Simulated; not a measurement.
B, configuration [He] 2s2 3s1 (not the ground configuration).

Calculated with a radial shooting solver on a logarithmic mesh with Libxc functionals: non-relativistic Kohn-Sham, exchange-only LDA, spin-polarised, spherical densities, point nucleus; open shells are filled with parallel spins first.

Energy parts (Ry):
part                  energy
total              -47.79473
kinetic             47.79473
electron-nucleus  -110.03734
Hartree             20.59783
exchange            -6.14995

Orbitals (lengths in bohr, moments of r in powers of bohr; <r^-3> diverges for s and p1/2; r(90%) holds 90 % of the orbital's charge):
| orbital | occ. | eigenvalue (Ry) | r(90%) | <r^-3> |
|---|---|---|---|---|
| 1s up | 1 | -13.57354 | 0.598 | - |
| 1s down | 1 | -13.56976 | 0.598 | - |
| 2s up | 1 | -0.99655 | 2.90 | - |
| 2s down | 1 | -0.98474 | 2.85 | - |
| 3s up | 1 | -0.12230 | 9.78 | - |
| 3s down | 0 | -0.01010 | 15.9 | - |

The highest occupied level is 3s up at -1.664 eV. The electron density at the nucleus is 71.56 e/bohr^3.

Cost: the calculation behind this needed 0.08 s on one thread of Arm Neoverse N1. The host was shared, so the time is rough.
